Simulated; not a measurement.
`BCC(Cl)Cl`, charge 0, multiplicity 1.

(1) Give a relaxed structure at PBE0-D4/def2-TZVP. (Estimate.)

## Answers

(1) Computed: 
Z-matrix (Å, degrees):
```
C
C 1 1.506
B 1 1.557 2 115.5
H 1 1.094 2 110.2 3 128.7
H 1 1.104 2 108.7 3 -117.2
Cl 2 1.779 1 112.1 3 172.2
Cl 2 1.780 1 110.0 3 -65.0
H 2 1.087 1 112.4 3 52.8
H 3 1.195 1 119.2 2 168.2
H 3 1.196 1 121.3 2 -15.7
```
This is one stationary point; other conformers may exist.

Wall time of a run on this molecule: PBE0-D4/def2-TZVP vibrational analysis, 2.4 min. It ran on 4 threads of Arm Neoverse V1. Shared host; development build.
